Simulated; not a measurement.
`[CH3][GeH2][GeH3]` + `C[S][Ge][SH]` → `C[S][Ge][S]C` + `[GeH3][GeH3]`  (substitution at a C–Ge bond)

Gas-phase electronic energies from the program, PBE0-D4/def2-TZVP geometries. CCSD(T)/CBS is the MP2 limit (def2-TZVPP, def2-QZVPP) plus CCSD(T) − MP2 in def2-TZVPP, frozen cores. Functionals use def2-TZVPP. B3LYP here is the variant with VWN-RPA as its local correlation; programs differ in this. For Ge outer-core shells are correlated without core-valence functions, which leaves a few kJ/mol of doubt a bond. Scalar relativity is left out up to krypton. One conformer a species, not always the lowest.

```csv
level,ΔE (kJ/mol),difference from CCSD(T)/CBS
PBE-D4,32.7,-5.2
r2SCAN-D4,35.2,-2.7
PBE0-D4,34.9,-3.0
B3LYP-D4,34.3,-3.6
ωB97X-V,36.1,-1.8
ωB97M-V,37.7,-0.2
B2PLYP,38.5,0.6
PBE,35.0,-2.9
r2SCAN,35.8,-2.1
PBE0,36.9,-1.0
B3LYP,38.1,0.2
HF/def2-TZVPP,41.4,3.5
MP2/def2-TZVPP,40.9,3.0
SCS-MP2/def2-TZVPP,40.3,2.4
CCSD/def2-TZVPP,42.8,4.9
CCSD(T)/def2-TZVPP,40.8,2.9
HF/def2-QZVPP,40.6,2.7
MP2/def2-QZVPP,39.0,1.1
SCS-MP2/def2-QZVPP,38.5,0.6
HF/CBS(def2),40.5,2.6
MP2/CBS(def2),38.0,0.1
CCSD/CBS(def2),39.9,2.0
CCSD(T)/CBS,37.9,0
```

Largest T1 diagnostic among the species: 0.014.

The D4 term adds −3.8 kJ/mol with B3LYP and −1.9 kJ/mol with PBE0; it sums over pairs of atoms, weighted by their polarisabilities, and B3LYP, whose exchange is more repulsive, gets the larger term.

CCSD(T)/CBS has its own doubt, a few kJ/mol and more with outer-core shells, so smaller differences from it don't rank the levels.

Wall times of runs on species here (8 to 11 atoms): PBE-D4/def2-TZVPP single point (4 runs), 2 to 5.5 s each on 2 to 4 threads, plus one NVIDIA H100 GPU for one of the runs; PBE0-D4/def2-TZVP vibrational analysis (3 runs), 1.8 to 2.8 min each on 2 to 4 threads, plus one NVIDIA H100 GPU for one of the runs. The processor was AMD EPYC 7R13 (where recorded). Some hosts and some GPUs were shared, and the program was a development build.
